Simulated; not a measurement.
Values are calculated unless marked as measured or tabulated.
Neutral dubnium inside a hard spherical wall (all orbitals vanish at R), configuration held at [Rn] 5f14 6d3 7s2 and not refilled when levels cross. Level of theory: scalar-relativistic Kohn-Sham, PBEsol, spin-unpolarised, spherical densities, point nucleus (a radial shooting solver on a logarithmic mesh with Libxc functionals). Eigenvalues in eV, with the zero of energy where the potential of the charges vanishes at infinity; a dash marks a level that is unbound or too diffuse for the functional's potential to be trusted. A positive occupied level is held by the wall or, in an anion where self-interaction has pushed it up, behind a barrier. The pressure on the wall is -dE/dV.

| R (bohr) | E (hartree) | kinetic (hartree) | e(6p) | e(5f) | e(7s) | e(6d) | e(7p, empty) | e(7d, empty) | pressure (GPa) |
|---|---|---|---|---|---|---|---|---|---|
| free | -39510.6203 | 50209.685 | -36.890 | -23.387 | -6.448 | -2.934 | -1.149 | - | 0 |
| 20 | -39510.6203 | 50209.685 | -36.890 | -23.387 | -6.448 | -2.934 | -1.149 | - | < 0.0001 |
| 15 | -39510.6203 | 50209.685 | -36.889 | -23.386 | -6.448 | -2.934 | -1.140 | 1.309 | < 0.0001 |
| 10 | -39510.6197 | 50209.691 | -36.830 | -23.326 | -6.406 | -2.883 | -0.946 | 3.114 | 0.0162 |
| 8 | -39510.6144 | 50209.732 | -36.559 | -23.046 | -6.206 | -2.647 | -0.387 | 5.475 | 0.242 |
| 6 | -39510.5609 | 50210.073 | -35.151 | -21.579 | -4.997 | -1.383 | 2.129 | 12.131 | 4.57 |
| 5 | -39510.4225 | 50210.791 | -33.089 | -19.387 | -2.768 | 0.633 | 6.244 | 20.589 | 22.7 |
| 3.5 | -39509.1983 | 50216.161 | -25.028 | -10.409 | 11.136 | 10.469 | 29.397 | 58.037 | 398 |
| 2.5 | -39502.8964 | 50242.712 | -4.497 | 11.778 | 62.272 | 39.785 | 102.22 | 154.24 | 5710 |
| 2 | -39487.7219 | 50302.359 | 31.512 | 44.481 | 155.83 | 90.510 | 220.75 | 295.94 | 32000 |

Cost: 10 timed runs behind this took 0.2 to 0.25 s of wall time each (median 0.23 s), on one thread (processor not recorded).
